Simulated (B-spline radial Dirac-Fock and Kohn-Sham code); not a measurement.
# Binding energies of Bh³⁰⁺

System: the Bh³⁰⁺ ion in the configuration 1s2 2s2 2p6 3s2 3p6 3d10 4s2 4p6 4d10 4f14 5s2 5p6 5d9 (predicted ground configuration); nuclear rms radius 5.9733 fm (A = 270).

Input of the calculation (task.json; shells as n, l, electrons):

```json
{"items": [{
  "Z": 107,
  "q": 30,
  "cfg": [[1, 0, 2], [2, 0, 2], [2, 1, 6], [3, 0, 2], [3, 1, 6], [3, 2, 10], [4, 0, 2], [4, 1, 6], [4, 2, 10], [4, 3, 14], [5, 0, 2], [5, 1, 6], [5, 2, 9]],
  "A": 270,
  "rrms": 5.9733,
  "do": ["binding"]
}]}
```

Launch: `python xray_run.py task.json out`

Method: Dirac-Fock ΔSCF + Breit + QED. Computed with a radial finite-basis atomic code. No correlation. Energies are counted from the vacuum level. Subshells whose hole state is unreliable or did not converge are left out.

All terms are in eV, carry their sign (relaxation lowers the binding energy) and add up to the binding energy; ⟨r⟩ is the mean radius of the orbital in the initial state.

```
subshell  −ε (Koopmans)  relaxation    Breit  self-energy  vacuum polarisation  binding energy  ⟨r⟩ (bohr)
      1s       171100.7     -107.87  -828.40      -655.09               210.12        169719.5       0.011
      2s        34915.2      -58.19  -112.91      -120.57                38.57         34662.1       0.044
   2p1/2        33883.7      -65.60  -187.84       -22.04                 8.06         33616.3       0.035
   2p3/2        25487.8      -55.28   -85.87       -11.02                -1.02         25334.6       0.047
      3s         9961.5      -28.29   -24.23       -28.14                 9.28          9890.1       0.116
   3p1/2         9480.8      -30.36   -40.16        -5.94                 2.17          9406.5       0.107
   3p3/2         7454.3      -25.03   -17.36        -3.19                -0.33          7408.4       0.130
   3d3/2         6719.9      -29.20   -16.64         1.47                -0.37          6675.2       0.111
      4s         3417.6       -9.30    -6.45        -7.98                 2.66          3396.5       0.248
   4p1/2         3188.3       -9.68   -10.62        -1.56                 0.61          3167.0       0.244
   4p3/2         2610.3       -7.33    -4.05        -0.82                -0.11          2598.0       0.283
   4d3/2         2254.6       -7.87    -3.50         0.46                -0.12               ?       0.275
   4f5/2         1689.2       -8.61    -0.84         0.46                -0.09          1680.1       0.266
   4f7/2         1660.9       -8.27    -0.19         0.36                -0.09          1652.7       0.271
      5s         1442.4       -1.66    -1.99        -2.43                 0.81          1437.1       0.485
   5p1/2         1337.4       -1.66    -3.12        -0.45                 0.18          1332.4       0.492
   5p3/2         1162.4       -1.16    -1.16        -0.23                -0.04          1159.8       0.556
      5d          984.5       -1.03    -0.68         0.10                -0.03           982.8       0.594
```

Question: Which binding energy belongs in the row of 4d3/2?

Answer: 2243.5 eV, the sum of the terms in that row (to rounding).

For the deepest level, K (1s), the Breit terms make up -0.488 % of the binding energy, QED -0.262 % and orbital relaxation -0.064 %.

Going to the tabulated ground configuration of the next ion removes an electron from O4,5 (5d), computed at 982.8 eV. NIST lists 969 ± 4 eV as the ionisation energy of this species (theoretical), -13.84 eV from the computed value. Where a p, d or f shell is open in either ion the computed value averages over both j values and all terms, while the table refers to the lowest levels; that difference holds spin-orbit splitting (largest in heavy or highly charged ions), term energies where several electrons share open shells, and correlation, and it can reach 10 % or more.
